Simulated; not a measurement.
Problem. Charge is removed step by step from the 6s1/2 level of Hs14+, starting from [Rn] 5f8. Code: a radial shooting solver on a logarithmic mesh with Libxc functionals. Model: Dirac Kohn-Sham, BLYP, spin-unpolarised, spherical densities, finite nucleus; open shells are shared between the two j in proportion to 2j + 1; Fermi nuclear charge, rms radius 5.97 fm (estimated from 0.836 A^(1/3) + 0.57 fm). At the starting occupation the eigenvalue is -347.88 eV. Estimate the energy to remove one whole electron from this level, the eigenvalue at the end, and how far E(n) bends from a straight line.

Solution. Delta-SCF 359.52 eV; final eigenvalue -371.20 eV; the deviation from the straight line is -2.915 eV at 0.5 electron removed, the largest on the grid computed. Slater's transition state (half an electron removed) gives 359.51 eV. Integrating minus the eigenvalue over the occupation (Janak's theorem) gives 359.52 eV. The mean slope of the eigenvalue, de/dn, is 23.3 eV per electron.

Cost: 11 timed runs behind this took 0.18 s of wall time each, on one thread (processor not recorded).
